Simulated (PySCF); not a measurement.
C₃H₉Ga, SMILES [Ga]([CH3])([CH3])[CH3]. Heavy atoms are numbered as in [Ga:1]([CH3:2])([CH3:6])[CH3:10]. Hydrogens are named by the atom that carries them.

Geometry: B3LYP-D3(BJ)/def2-SVP. The isomer is the one that the SMILES or the coordinates give; other isomers of the formula were not compared.

Level of theory: CAM-B3LYP/def2-TZVP (PySCF).

ESP charges are fitted to the potential on shells at 1.4 to 2.0 van der Waals radii. Atomic charges (e), one atom of each kind:

```csv
atom,meta-Löwdin,IAO,ESP fit,Löwdin,Mulliken
Ga1,0.67,0.90,1.08,0.38,0.48
C2 (CH3),-0.58,-0.74,-0.92,-0.51,-0.54
H on C2,0.12,0.15,0.18,0.13,0.13
```
